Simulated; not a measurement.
Problem. The mean radii <r> (bohr) of the occupied orbitals of an atom or ion are listed with their occupations. All-electron calculation, Dirac Kohn-Sham, PBE, spin-unpolarised, spherical densities, point nucleus. Program: a radial shooting solver on a logarithmic mesh with Libxc functionals.

orbital  occ.      <r>
1s1/2       2  0.01409
2s1/2       2  0.05842
2p1/2       2  0.04745
2p3/2       4  0.05741
3s1/2       2   0.1520
3p1/2       2   0.1430
3p3/2       4   0.1610
3d3/2       4   0.1390
3d5/2       6   0.1443
4s1/2       2   0.3314
4p1/2       2   0.3303
4p3/2       4   0.3663
4d3/2       4   0.3643
4d5/2       6   0.3753
4f5/2       6   0.3676
4f7/2       8   0.3731
5s1/2       2   0.6980
5p1/2       2   0.7288
5p3/2       4   0.8078
5d3/2       4   0.9135
5d5/2       6   0.9419
6s1/2       2    1.534
6p1/2       2    1.711
6p3/2       4    1.927
7s1/2       2    3.720
6d3/2     0.4    2.792
6d5/2     0.6    2.907

Name the element and its charge. Open shells, if any, are shared by 2j + 1.

Solution. Z = 90, thorium, charge +1: Th+ in [Rn] 6d1 7s2. The 1s radius gives Z: for a bare nucleus <r> = (2 gamma + 1)/(2Z) with gamma = sqrt(1 - (Z/c)^2), 0.01393 bohr for Z = 90, and screening makes it slightly larger (0.01409 here). The occupations add up to 89, and the charge is Z minus that.

Run time: the calculation behind this took 0.3 s of wall time on one thread of Arm Neoverse N1. The host was shared, so the time is rough.
